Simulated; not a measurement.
CH₃AuF₃OP (`C[O][Au-][P+](F)(F)F`) from Hartree–Fock to CCSD(T)

```xyz
10

C    -0.4554    0.3922   -2.4467
O     0.2378    1.0250   -1.4083
Au    0.3105    0.3138    0.3977
P     0.4366   -0.4102    2.4190
F     1.8151   -0.8312    2.9790
F    -0.0286    0.5070    3.5735
F    -0.3749   -1.6807    2.7573
H    -0.0686   -0.6117   -2.6699
H    -1.5320    0.2982   -2.2480
H    -0.3405    0.9976   -3.3536
```

Charge 0, multiplicity 1. Correlated methods include outer-core shells of Au, which these sets cover unevenly. Au takes the def2 core potential. Geometry: relaxed with PBE0-D4/def2-TZVP. It is one conformer, not always the lowest. Frozen core, restricted reference, the Gaussian-basis code of the program.

| basis | HF (Eh) | MP2 corr. |
| --- | --- | --- |
| def2-SVP | -887.93954 | -1.38967 |
| def2-TZVPP | -888.63416 | -1.96509 |
| def2-QZVPP | -888.66787 | -2.16334 |

(1) Estimate the CCSD correlation energy and the (T) correction in each basis where they were run (hartree).

Results:

(1) 
```json
{"basis": "def2-SVP", "CCSD corr.": "-1.37980", "(T)": "-0.03377"}
```

Wall times of runs on this molecule (10 atoms): PBE0-D4/def2-SVP single point, 1.8 s; MP2/def2-TZVPP single point, 5.5 s; CCSD(T)/def2-SVP single point, 37 s; PBE0-D4/def2-TZVP vibrational analysis, 3.6 min. They ran on 4 threads of Arm Neoverse V2. The hosts were shared with other jobs. The program was a development build.
